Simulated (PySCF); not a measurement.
# Computed vibrations of [Nd(OCH3)2]+

[Nd(OCH3)2]+ (singlet in the valence; each metal's 4f electrons, 3 of them, lie in its core potential, out of spins and levels). PySCF 2.14.0, RKS PBE0, Nd lcecp-1-SVP with ECP49, O def2-SVP, C def2-SVP, H def2-SVP; non-relativistic Hamiltonian with scalar-relativistic core potentials where named; density fitting; no spin-orbit coupling. Central differences of gradients.

```xyz
11

Nd    0.0000    0.0000   -0.5198
O     1.6255    0.0000    0.6608
C     2.5771    0.0000    1.6947
H     3.5946    0.0000    1.2727
H     2.4579    0.8939    2.3271
H     2.4579   -0.8939    2.3271
O    -1.6255    0.0000    0.6608
C    -2.5771    0.0000    1.6947
H    -3.5946    0.0000    1.2727
H    -2.4579   -0.8939    2.3271
H    -2.4579    0.8939    2.3271
```

Run from Python with OMP_NUM_THREADS=2. Where DIIS fails, smearing, a level shift and second-order steps follow.
It took 2.3 min on 2 threads of Arm Neoverse V1 (shared host).

(1) What are the harmonic wavenumbers and infrared intensities?

(2) Is this a minimum?

An lcecp potential fixes the number of 4f electrons, so in runs with it no electron can move into or out of that shell.

## Answers

(1) Modes are labelled in C2v; negative numbers are unstable modes, those under 60 cm⁻¹ near the noise; a finer grid moves soft modes by up to 10 cm⁻¹.
```json
{"cm⁻¹": "-35", "km/mol": "–", "symmetry": "a2"}
{"cm⁻¹": "-34", "km/mol": "–", "symmetry": "b2"}
{"cm⁻¹": "61", "km/mol": "0.1", "symmetry": "a1"}
{"cm⁻¹": "156", "km/mol": "22.6", "symmetry": "b1"}
{"cm⁻¹": "175", "km/mol": "0.0", "symmetry": "a2"}
{"cm⁻¹": "211", "km/mol": "72.7", "symmetry": "b2"}
{"cm⁻¹": "245", "km/mol": "29.7", "symmetry": "a1"}
{"cm⁻¹": "488", "km/mol": "120.6", "symmetry": "b1"}
{"cm⁻¹": "494", "km/mol": "12.8", "symmetry": "a1"}
{"cm⁻¹": "1157", "km/mol": "305.9", "symmetry": "b1"}
{"cm⁻¹": "1164", "km/mol": "22.2", "symmetry": "a1"}
{"cm⁻¹": "1164", "km/mol": "3.1", "symmetry": "b2"}
{"cm⁻¹": "1165", "km/mol": "0.0", "symmetry": "a2"}
{"cm⁻¹": "1168", "km/mol": "223.5", "symmetry": "b1"}
{"cm⁻¹": "1196", "km/mol": "221.4", "symmetry": "a1"}
{"cm⁻¹": "1460", "km/mol": "18.2", "symmetry": "b1"}
{"cm⁻¹": "1462", "km/mol": "0.1", "symmetry": "a1"}
{"cm⁻¹": "1464", "km/mol": "1.8", "symmetry": "b1"}
{"cm⁻¹": "1466", "km/mol": "13.2", "symmetry": "a1"}
{"cm⁻¹": "1467", "km/mol": "0.0", "symmetry": "a2"}
{"cm⁻¹": "1468", "km/mol": "23.0", "symmetry": "b2"}
{"cm⁻¹": "3045", "km/mol": "44.6", "symmetry": "b1"}
{"cm⁻¹": "3045", "km/mol": "27.8", "symmetry": "a1"}
{"cm⁻¹": "3150", "km/mol": "0.0", "symmetry": "a2"}
{"cm⁻¹": "3150", "km/mol": "20.0", "symmetry": "b2"}
{"cm⁻¹": "3151", "km/mol": "10.3", "symmetry": "b1"}
{"cm⁻¹": "3152", "km/mol": "8.5", "symmetry": "a1"}
```

(2) Probably not: 2 unstable, though so soft as to be near the noise; the lowest moves the atoms so:
```
Nd   0.00  0.00  0.00
O    0.00 -0.01  0.00
C    0.00 -0.01  0.00
H    0.00  0.39  0.00
H   -0.26 -0.22  0.24
H    0.26 -0.22 -0.24
O    0.00  0.01  0.00
C    0.00  0.01  0.00
H    0.00 -0.39  0.00
H    0.26  0.22  0.24
H   -0.26  0.22 -0.24
```
